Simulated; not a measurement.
Fr VII, configuration [Xe] 4f14 5d9 6s2 6p2 (not the ground configuration).

Calculated with a radial shooting solver on a logarithmic mesh with Libxc functionals: scalar-relativistic Kohn-Sham, BLYP, spin-polarised, spherical densities, finite nucleus; open shells are filled with parallel spins first (spin-orbit coupling, left out, can overturn this in heavy ions); Fermi nuclear charge, rms radius 5.6951 fm.

Energy parts (eV):
| part | energy |
|---|---|
| total | -659593.31 |
| kinetic | 758785.40 |
| electron-nucleus | -1650128.27 |
| Hartree | 243348.37 |
| exchange-correlation | -11598.81 |

Orbitals (lengths in bohr, moments of r in powers of bohr; <r^-3> diverges for s and p1/2; r(max) is where P^2 peaks; r(90%) holds 90 % of the orbital's charge):
[
 {"orbital": "1s up", "occ.": "1", "eigenvalue (eV)": "-101395.4", "<r^-3>": "-", "<r^2>": "0.0003056", "r(max)": "0.008955", "r(90%)": "0.0273"},
 {"orbital": "1s down", "occ.": "1", "eigenvalue (eV)": "-101395.3", "<r^-3>": "-", "<r^2>": "0.0003056", "r(max)": "0.008955", "r(90%)": "0.0273"},
 {"orbital": "2s up", "occ.": "1", "eigenvalue (eV)": "-18614.84", "<r^-3>": "-", "<r^2>": "0.004600", "r(max)": "0.05253", "r(90%)": "0.0970"},
 {"orbital": "2s down", "occ.": "1", "eigenvalue (eV)": "-18614.64", "<r^-3>": "-", "<r^2>": "0.004600", "r(max)": "0.05253", "r(90%)": "0.0970"},
 {"orbital": "2p up", "occ.": "3", "eigenvalue (eV)": "-15755.78", "<r^-3>": "37600", "<r^2>": "0.004005", "r(max)": "0.04426", "r(90%)": "0.0934"},
 {"orbital": "2p down", "occ.": "3", "eigenvalue (eV)": "-15755.58", "<r^-3>": "37600", "<r^2>": "0.004005", "r(max)": "0.04426", "r(90%)": "0.0934"},
 {"orbital": "3s up", "occ.": "1", "eigenvalue (eV)": "-4649.601", "<r^-3>": "-", "<r^2>": "0.02949", "r(max)": "0.1483", "r(90%)": "0.236"},
 {"orbital": "3s down", "occ.": "1", "eigenvalue (eV)": "-4649.481", "<r^-3>": "-", "<r^2>": "0.02949", "r(max)": "0.1483", "r(90%)": "0.236"},
 {"orbital": "3p up", "occ.": "3", "eigenvalue (eV)": "-3843.399", "<r^-3>": "8923", "<r^2>": "0.03102", "r(max)": "0.1497", "r(90%)": "0.245"},
 {"orbital": "3p down", "occ.": "3", "eigenvalue (eV)": "-3843.266", "<r^-3>": "8923", "<r^2>": "0.03102", "r(max)": "0.1497", "r(90%)": "0.245"},
 {"orbital": "3d up", "occ.": "5", "eigenvalue (eV)": "-3081.321", "<r^-3>": "1039", "<r^2>": "0.02574", "r(max)": "0.1221", "r(90%)": "0.230"},
 {"orbital": "3d down", "occ.": "5", "eigenvalue (eV)": "-3081.143", "<r^-3>": "1039", "<r^2>": "0.02574", "r(max)": "0.1221", "r(90%)": "0.230"},
 {"orbital": "4s up", "occ.": "1", "eigenvalue (eV)": "-1182.453", "<r^-3>": "-", "<r^2>": "0.1383", "r(max)": "0.3316", "r(90%)": "0.501"},
 {"orbital": "4s down", "occ.": "1", "eigenvalue (eV)": "-1182.210", "<r^-3>": "-", "<r^2>": "0.1383", "r(max)": "0.3316", "r(90%)": "0.501"},
 {"orbital": "4p up", "occ.": "3", "eigenvalue (eV)": "-918.3832", "<r^-3>": "2272", "<r^2>": "0.1597", "r(max)": "0.3518", "r(90%)": "0.542"},
 {"orbital": "4p down", "occ.": "3", "eigenvalue (eV)": "-918.1460", "<r^-3>": "2272", "<r^2>": "0.1597", "r(max)": "0.3519", "r(90%)": "0.542"},
 {"orbital": "4d up", "occ.": "5", "eigenvalue (eV)": "-631.7247", "<r^-3>": "238.0", "<r^2>": "0.1763", "r(max)": "0.3560", "r(90%)": "0.580"},
 {"orbital": "4d down", "occ.": "5", "eigenvalue (eV)": "-631.4541", "<r^-3>": "238.0", "<r^2>": "0.1762", "r(max)": "0.3560", "r(90%)": "0.580"},
 {"orbital": "4f up", "occ.": "7", "eigenvalue (eV)": "-320.5190", "<r^-3>": "51.19", "<r^2>": "0.1858", "r(max)": "0.3140", "r(90%)": "0.621"},
 {"orbital": "4f down", "occ.": "7", "eigenvalue (eV)": "-320.2151", "<r^-3>": "51.23", "<r^2>": "0.1856", "r(max)": "0.3140", "r(90%)": "0.620"},
 {"orbital": "5s up", "occ.": "1", "eigenvalue (eV)": "-296.6716", "<r^-3>": "-", "<r^2>": "0.6233", "r(max)": "0.7027", "r(90%)": "1.06"},
 {"orbital": "5s down", "occ.": "1", "eigenvalue (eV)": "-295.6467", "<r^-3>": "-", "<r^2>": "0.6224", "r(max)": "0.7023", "r(90%)": "1.06"},
 {"orbital": "5p up", "occ.": "3", "eigenvalue (eV)": "-217.9470", "<r^-3>": "494.7", "<r^2>": "0.7931", "r(max)": "0.7799", "r(90%)": "1.20"},
 {"orbital": "5p down", "occ.": "3", "eigenvalue (eV)": "-216.8075", "<r^-3>": "496.0", "<r^2>": "0.7914", "r(max)": "0.7796", "r(90%)": "1.20"},
 {"orbital": "5d up", "occ.": "5", "eigenvalue (eV)": "-130.4570", "<r^-3>": "40.53", "<r^2>": "1.150", "r(max)": "0.8983", "r(90%)": "1.47"},
 {"orbital": "5d down", "occ.": "4", "eigenvalue (eV)": "-129.1390", "<r^-3>": "40.77", "<r^2>": "1.143", "r(max)": "0.8976", "r(90%)": "1.46"},
 {"orbital": "6s up", "occ.": "1", "eigenvalue (eV)": "-93.7787", "<r^-3>": "-", "<r^2>": "2.855", "r(max)": "1.507", "r(90%)": "2.25"},
 {"orbital": "6s down", "occ.": "1", "eigenvalue (eV)": "-91.7553", "<r^-3>": "-", "<r^2>": "2.854", "r(max)": "1.501", "r(90%)": "2.25"},
 {"orbital": "6p up", "occ.": "2", "eigenvalue (eV)": "-72.8572", "<r^-3>": "100.1", "<r^2>": "3.860", "r(max)": "1.748", "r(90%)": "2.62"},
 {"orbital": "6p down", "occ.": "0", "eigenvalue (eV)": "-70.8125", "<r^-3>": "99.35", "<r^2>": "3.914", "r(max)": "1.747", "r(90%)": "2.65"}
]

The highest occupied level is 6p up at -72.857 eV. The spin density at the nucleus is -19.449 e/bohr^3 (1s -2.398, 2s -1.694, 3s 0.902, 4s 2.866, 5s -9.558, 6s -9.567). Summed over all electrons, <r^2> = 35.89 bohr^2, which gives a Langevin (diamagnetic) susceptibility term of -28.4 x 10^-6 cm^3/mol. Spin moment in Bohr magnetons: 3. The electron density at the nucleus is 4.461e+06 e/bohr^3 (large components only).

Time and hardware: the run behind this took 0.32 s of wall time on one thread (processor not recorded).
